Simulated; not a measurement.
A set of 12 reactions (ligand exchange), with CCSD(T)/CBS values in kJ/mol:

| reaction | ΔE |
| --- | --- |
| `CS[BH][GeH3]` + `NC1=C[SiH2]1` → `[GeH3][NH]C1=C[SiH2]1` + `BSC` | -8.7 |
| `C[SiH2][SiH](O)F` + H₂S → `O[SiH](F)[SiH2]S` + CH₄ | -66.8 |
| `O[SiH](O)O[Si](F)(F)F` + `[OH][AlH2]` → `O[SiH](O)[O][AlH2]` + `O[Si](F)(F)F` | -1.9 |
| `N=C(N)[Se][SiH3]` + `[OH][Ge][Cl]` → `[SiH3][O][Ge][Cl]` + `N=C(N)[SeH]` | -32.7 |
| `ClB(Cl)I` + HCl → `ClB(Cl)Cl` + HI | -19.4 |
| `OB(F)[NH][AlH2]` + `NC[SiH2]N` → `NC[SiH2][NH][AlH2]` + `NB(O)F` | -2.3 |
| `C[SiH](F)S` + HCl → `C[SiH](F)Cl` + H₂S | -42.8 |
| `[F][Sn]([F])([F])[I]` + H₂S → `[F][Sn]([F])([F])[SH]` + HI | 44.8 |
| `CO[SiH](O)O` + `O[SiH2]O` → `O[SiH2]O[SiH](O)O` + CH₃OH | -19.6 |
| `C[BH][InH2]` + CH₃OH → `C[O][InH2]` + `BC` | -51.8 |
| `C[SiH](S)N[SiH3]` + `[OH][Sn][F]` → `[F][Sn][O][SiH3]` + `C[SiH](N)S` | -54.1 |
| `Cl[SiH2][GeH2][Cl]` + `C[SiH](N)Cl` → `C[SiH](Cl)N[SiH2]Cl` + `[Cl][GeH3]` | -58.4 |

Computed with an electronic-structure code on PBE0-D4/def2-TZVP structures; ΔE is electronic, products minus reactants. CCSD(T)/CBS is the MP2 limit (def2-TZVPP, def2-QZVPP) plus CCSD(T) − MP2 in def2-TZVPP, frozen cores. This one scheme is used for every species. DFT in def2-TZVPP. B3LYP here is the variant with VWN-RPA as its local correlation; programs differ in this. def2 core potentials past Kr. For Ge, I, In, Se, Sn outer-core shells are correlated without core-valence functions, which leaves a few kJ/mol of doubt a bond. Scalar relativity is left out up to krypton. Each species was taken in one conformer, which may not be the lowest.

Task: Give the mean, mean absolute and largest difference (level minus CCSD(T)/CBS, kJ/mol) for: B3LYP-D4, ωB97X-V, ωB97M-V, B2PLYP, PBE, r2SCAN, PBE0, MP2/def2-TZVPP, CCSD/def2-TZVPP, CCSD(T)/def2-TZVPP, HF/def2-QZVPP, MP2/def2-QZVPP, SCS-MP2/def2-QZVPP, CCSD/CBS(def2). (Estimate.)

Result: the program gave:
```
             level  mean  mean absolute  largest
          B3LYP-D4  -1.3            2.2     -7.3
           ωB97X-V  -1.0            2.1     -9.4
           ωB97M-V  -0.9            2.4     -9.7
            B2PLYP  -2.1            3.1     -7.4
               PBE   4.6            7.4     19.9
            r2SCAN   0.1            3.2     -8.0
              PBE0   3.2            5.8     13.3
    MP2/def2-TZVPP  -1.5            2.4     -7.6
   CCSD/def2-TZVPP  -1.8            4.1     -8.4
CCSD(T)/def2-TZVPP  -1.2            3.0     -9.4
     HF/def2-QZVPP  -7.8            9.4    -24.2
    MP2/def2-QZVPP  -1.0            2.2     -6.0
SCS-MP2/def2-QZVPP  -2.7            3.1     -9.6
    CCSD/CBS(def2)  -0.5            1.5     -3.6
```

The largest T1 diagnostic in the set is 0.018, for `[OH][Sn][F]` (customary mark 0.02).

CCSD(T)/CBS is a level of theory with its own doubt, and the functionals carry their triple-zeta basis error, so these figures describe this set and don't rank the functionals.

Wall times of runs on species here (2 to 14 atoms): PBE0-D4/def2-TZVPP single point (43 runs), 0.2 to 16 s each on 2 to 4 threads, plus one NVIDIA H100 GPU for 4 of the runs; wB97X-V/def2-TZVPP single point (43 runs), 0.45 to 26 s each on 2 to 4 threads, plus one NVIDIA H100 GPU for 4 of the runs; MP2/def2-QZVPP single point (32 runs), 3.7 to 68 s each on 2 to 4 threads, plus one NVIDIA H100 GPU for 4 of the runs; PBE0-D4/def2-TZVP vibrational analysis (32 runs), 1.5 s to 4.6 min each on 2 to 4 threads, plus one NVIDIA H100 GPU for 2 of the runs. They ran on various AMD EPYC, Arm Neoverse and Intel Xeon processors (where recorded). Some hosts and some GPUs were shared, so the times are rough. The program was a development build.
